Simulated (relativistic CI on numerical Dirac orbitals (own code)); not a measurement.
## Lr XVII: computed level list

Computed by Dirac-Coulomb-Breit CI, orbitals from a KLI potential per configuration, QED by a radiative potential, unscaled Slater integrals (own radial code, finite nucleus).

Configurations in the expansion (outside the closed core [Xe] 4f14 5d10): 5f⁷6s², 5f⁶6s²6p, 5f⁷6s6p, 5f⁸6s, 5f⁶6s²7s. Double excitations out of closed p, d and f shells are left out; levels of such configurations are missing from the list, as are those of other unlisted configurations, and high levels can miss mixing partners.

```
No.  Configuration  Term     J  E (cm⁻¹)   %  Landé g        jj configuration (%)
  1      5f⁶(5D)6p   ⁶F°   1/2       0.0  28    0.388          5f5/2^6 6p1/2 (84)
  2      5f⁶(5D)6p   ⁶D°   1/2    9418.8  32    1.900    5f5/2^5 5f7/2 6p1/2 (85)
  3      5f⁶(7F)6p   ⁸G°   3/2   14606.0  42    1.003    5f5/2^5 5f7/2 6p1/2 (67)
  4      5f⁶(7F)6p   ⁸G°   5/2   23044.4  45    1.252  5f5/2^4 5f7/2^2 6p1/2 (49)
  5      5f⁶(7F)6p   ⁶D°   3/2   24889.8  43    1.854  5f5/2^4 5f7/2^2 6p1/2 (49)
  6      5f⁶(7F)6p   ⁸G°   7/2   29473.6  38    1.319  5f5/2^4 5f7/2^2 6p1/2 (44)
  7      5f⁶(7F)6p   ⁸G°   9/2   34920.3  26    1.340  5f5/2^4 5f7/2^2 6p1/2 (42)
  8      5f⁶(7F)6p   ⁶D°   5/2   38058.6  32    1.597  5f5/2^4 5f7/2^2 6p1/2 (42)
  9      5f⁶(7F)6p   ⁶G°  11/2   38556.9  22    1.312    5f5/2^5 5f7/2 6p1/2 (38)
 10      5f⁶(7F)6p   ⁸G°   1/2   39109.2  37   -0.187  5f5/2^4 5f7/2^2 6p1/2 (63)
 11      5f⁶(5G)6p   ⁴H°  13/2   39314.8  18    1.124    5f5/2^5 5f7/2 6p1/2 (78)
 12      5f⁶(7F)6p   ⁶D°   7/2   45964.3  22    1.476  5f5/2^4 5f7/2^2 6p1/2 (36)
 13      5f⁶(5G)6p   ⁶F°  11/2   48889.9  16    1.207    5f5/2^5 5f7/2 6p1/2 (59)
 14      5f⁶(7F)6p   ⁸D°   9/2   50439.3  22    1.419  5f5/2^4 5f7/2^2 6p1/2 (38)
 15      5f⁶(5D)6p   ⁶F°   3/2   51432.8  24    0.944  5f5/2^4 5f7/2^2 6p1/2 (48)
 16      5f⁶(5L)6p   ⁶M°  13/2   52582.7  22    1.011  5f5/2^4 5f7/2^2 6p1/2 (75)
 17         5f⁷6s²   ⁸S°   7/2   52622.5  51    1.767        5f5/2^5 5f7/2^2 (30)
 18      5f⁶(3F)6p   ⁴G°   5/2   54778.3  30    0.790    5f5/2^5 5f7/2 6p1/2 (50)
 19      5f⁶(5L)6p   ⁴K°  11/2   55395.8  18    1.124  5f5/2^4 5f7/2^2 6p1/2 (41)
 20      5f⁶(3G)6p   ⁴H°   7/2   57357.9  22    0.861    5f5/2^5 5f7/2 6p1/2 (42)
 21      5f⁶(5D)6p   ⁶F°   3/2   58224.0  20    1.080    5f5/2^5 5f7/2 6p1/2 (52)
 22      5f⁶(7F)6p   ⁶D°   1/2   58694.0  27    2.444  5f5/2^4 5f7/2^2 6p1/2 (45)
 23      5f⁶(3H)6p   ⁴I°   9/2   60170.0  17    0.949    5f5/2^5 5f7/2 6p1/2 (37)
 24      5f⁶(5L)6p   ⁶M°  15/2   62663.4  28    0.977  5f5/2^4 5f7/2^2 6p1/2 (86)
 25      5f⁶(5D)6p   ⁶F°   5/2   62823.4  33    1.108  5f5/2^4 5f7/2^2 6p1/2 (70)
 26      5f⁶(3I)6p   ⁴K°  11/2   63036.5  20    0.995  5f5/2^4 5f7/2^2 6p1/2 (69)
 27         5f⁷6s²   ⁸S°   7/2   66079.2  10    1.150    5f5/2^5 5f7/2 6p1/2 (35)
 28      5f⁶(3F)6p   ⁴G°   5/2   66721.4  20    0.993    5f5/2^5 5f7/2 6p1/2 (48)
 29      5f⁶(5G)6p   ⁶H°   7/2   67973.3  16    1.105  5f5/2^4 5f7/2^2 6p1/2 (55)
 30      5f⁶(5G)6p   ⁶H°   9/2   68243.9  15    1.030  5f5/2^4 5f7/2^2 6p1/2 (55)
 31      5f⁶(5L)6p   ⁴K°  13/2   69074.0  19    1.081  5f5/2^3 5f7/2^3 6p1/2 (46)
 32      5f⁶(5L)6p   ⁶M°  17/2   70091.6  22    1.031  5f5/2^4 5f7/2^2 6p1/2 (67)
 33      5f⁶(5I)6p   ⁶I°  13/2   71305.3  13    1.040  5f5/2^4 5f7/2^2 6p1/2 (82)
 34      5f⁶(5K)6p   ⁶L°  11/2   72016.4  16    1.038  5f5/2^4 5f7/2^2 6p1/2 (45)
 35      5f⁶(5D)6p   ⁶D°   3/2   72353.4  27    1.514  5f5/2^4 5f7/2^2 6p1/2 (49)
 36      5f⁶(5L)6p   ⁴M°  21/2   72491.4  25    1.058  5f5/2^4 5f7/2^2 6p1/2 (89)
 37       5f⁶6s²6p   ⁴I°   9/2   73107.6  14    1.067  5f5/2^4 5f7/2^2 6p1/2 (46)
 38      5f⁶(5G)6p   ⁶H°   5/2   73307.6  23    0.987  5f5/2^4 5f7/2^2 6p1/2 (48)
 39      5f⁶(5L)6p   ⁴M°  19/2   73481.1  24    1.079  5f5/2^4 5f7/2^2 6p1/2 (69)
 40      5f⁶(5G)6p   ⁴F°   3/2   74883.2  20    1.266  5f5/2^4 5f7/2^2 6p1/2 (66)
 41      5f⁶(5H)6p   ⁶I°   7/2   74884.3  12    1.057  5f5/2^4 5f7/2^2 6p1/2 (62)
 42       5f⁶6s²6p   ⁴G°  11/2   75919.4  16    1.071  5f5/2^4 5f7/2^2 6p1/2 (55)
 43      5f⁶(3H)6p   ⁴I°   9/2   76727.6  13    1.060  5f5/2^4 5f7/2^2 6p1/2 (59)
 44      5f⁶(5G)6p   ⁴G°   9/2   77239.7  13    1.083  5f5/2^4 5f7/2^2 6p1/2 (54)
 45      5f⁶(5G)6p   ⁴F°   5/2   77488.0  12    1.268  5f5/2^4 5f7/2^2 6p1/2 (51)
```

Energies count from the lowest computed level; ° marks odd parity. Percentages are summed over parent terms; the parents shown are those of the largest component, closed shells are left out there. Filled j subshells are mostly left out of the jj labels.

The mean weight of the leading LS term, summed over parents, in these 45 levels is 24 %, and that of the leading jj configuration (from the same eigenvectors) 56 %, so jj coupling describes them better and the LS labels are nominal.

At this charge transitions that keep the count of f electrons are usually good to a few per cent. Terms inside the open d or f shell come out 10 to 20 % too wide with unscaled integrals. Levels that differ in their count of f electrons can be misplaced by several ten thousand cm⁻¹, since the correlation energy of f electrons is missing or only estimated; rates across such gaps can be off by orders of magnitude. The computed lowest level isn't the tabulated ground level, which NIST ASD gives as 5f7 °; for such ions that label comes from theory and may be the wrong one.

LS names give the leading component of a level, which can be under half, so a name can repeat, a term be missing and a line seem to break the LS rules.

The run behind this took 12 s of wall time on one thread of Intel Xeon 6975P-C (Granite Rapids). The host was shared, so the time is rough.
